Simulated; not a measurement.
Gas-phase electronic energies from the program, PBE0-D4/def2-TZVP geometries. CBS: MP2 limit from def2 TZ/QZ plus the TZ coupled-cluster correction, frozen cores. This one scheme is used for every species, atoms too. DFT in def2-TZVPP. B3LYP here is the variant with VWN-RPA as its local correlation; programs differ in this. No spin–orbit coupling; open shells (•) take unrestricted orbitals. Spin–orbit coupling would lower the free atoms: a little for Cl, F, Si. Each species was taken in one conformer, which may not be the lowest.

`F[SiH](F)[SiH](Cl)Cl` → 2 Cl• + 2 F• + 2 H• + 2 Si•  (atomization)

`F[SiH](F)[SiH](Cl)Cl`:

Cartesian coordinates in Å:
```
F 1.340 -0.894 1.649
Si 0.435 -1.064 0.353
F -0.751 -2.054 0.727
Si -0.463 1.022 -0.236
Cl -1.629 0.740 -1.895
Cl 1.105 2.257 -0.690
H 1.250 -1.689 -0.710
H -1.286 1.681 0.802
```

| level | ΔE (kJ/mol) |
| --- | --- |
| BLYP-D4 | 2806.3 |
| r2SCAN-D4 | 2862.5 |
| B3LYP-D4 | 2811.0 |
| B2PLYP | 2796.1 |
| PBE0 | 2797.6 |
| CCSD(T)/def2-SVP | 2569.8 |
| MP2/def2-QZVPP | 2928.0 |
| MP2/CBS(def2) | 2968.3 |

What does CCSD(T)/CBS give? (Estimate.)

The program gave: +2864.2 kJ/mol. The listed levels differ from it by -57.9, -1.7, -53.2, -68.1, -66.6, -294.4, 63.8, 104.1 kJ/mol.

What do rigid-rotor, harmonic-oscillator terms from PBE0-D4/def2-TZVP frequencies (298.15 K, 1 bar) make of the CCSD(T)/CBS value? (An estimate is asked.)

The calculation gave: ΔZPE = -72.9 kJ/mol, ΔH = +2816.4 kJ/mol, ΔS = 824 J/(mol·K), ΔG = +2570.6 kJ/mol. Open shells count their whole term as degenerate. Modes under 50 cm⁻¹ make the entropy rough.

Largest T1 diagnostic among the species: 0.012.

In def2-TZVPP, CCSD(T) changes the Hartree–Fock value by +623.4 kJ/mol (the triples alone add +47.0 kJ/mol) and MP2 by +727.6 kJ/mol; breaking electron pairs costs correlation energy, which Hartree–Fock lacks. The D4 term adds +43.0 kJ/mol with B3LYP and +22.6 kJ/mol with PBE0; it sums over pairs of atoms, weighted by their polarisabilities, and B3LYP, whose exchange is more repulsive, gets the larger term. From BLYP to BHLYP (50 % exact exchange), in def2-TZVPP and without D4, ΔE moves by −43.9 kJ/mol: exact exchange takes away binding that semilocal exchange gives to molecules.

For atomizations the MP2-based limit and the directly extrapolated one differ by several kJ/mol either way, and by 10 to 25 for some Ge, Se and Sn compounds, so smaller differences from it don't rank the levels.

Wall times of runs on species here (8 atoms): BLYP-D4/def2-TZVPP single point, 1.4 s; r2SCAN-D4/def2-TZVPP single point, 3.2 s; CCSD(T)/def2-SVP single point, 3.4 s; MP2/def2-QZVPP single point, 15 s; PBE0-D4/def2-TZVP relaxation, 20 s; CCSD(T)/def2-TZVPP single point, 1.9 min. They ran on 4 threads of Intel Xeon Platinum 8488C. The hosts were shared with other jobs. The program was a development build.
